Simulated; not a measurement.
Trend from Rf to Hs: ionisation energy by Delta-SCF between NIST ground configurations, and size. All-electron calculation, scalar-relativistic Kohn-Sham, LDA (Slater exchange, Perdew-Wang correlation), spin-polarised, spherical densities, finite nucleus; open shells are filled with parallel spins first (spin-orbit coupling, left out, can overturn this in heavy ions); Fermi nuclear charge, rms radius of each element as measured or else 0.836 A^(1/3) + 0.57 fm. Program: a radial shooting solver on a logarithmic mesh with Libxc functionals.

\begin{tabular}{lrrrrr}
species & configuration & IE (eV) & NIST (eV) & kind & r at 0.001 e/bohr^3 (bohr) \\ \hline
Rf & [Rn] 5f14 6d2 7s2 & 6.137 & 6.02 & theory & 4.96 \\
Db & [Rn] 5f14 6d3 7s2 & 7.348 & 6.8 & theory & 4.88 \\
Sg & [Rn] 5f14 6d4 7s2 & 8.506 & 7.8 & semi-emp. & 4.79 \\
Bh & [Rn] 5f14 6d5 7s2 & 9.629 & 7.7 & semi-emp. & 4.69 \\
Hs & [Rn] 5f14 6d6 7s2 & 8.431 & 7.6 & semi-emp. & 4.61 \\
\end{tabular}

Reference values: NIST Atomic Spectra Database (exp. = measured, semi-emp. = semi-empirical, theory = theoretical value adopted there). Open shells are spherical and high-spin; term and fine-structure splittings are not resolved. Spin-orbit splitting is averaged out at the scalar-relativistic level.

Run times: 10 timed runs behind this took 0.51 to 0.77 s of wall time each (median 0.58 s), on one thread (processor not recorded).
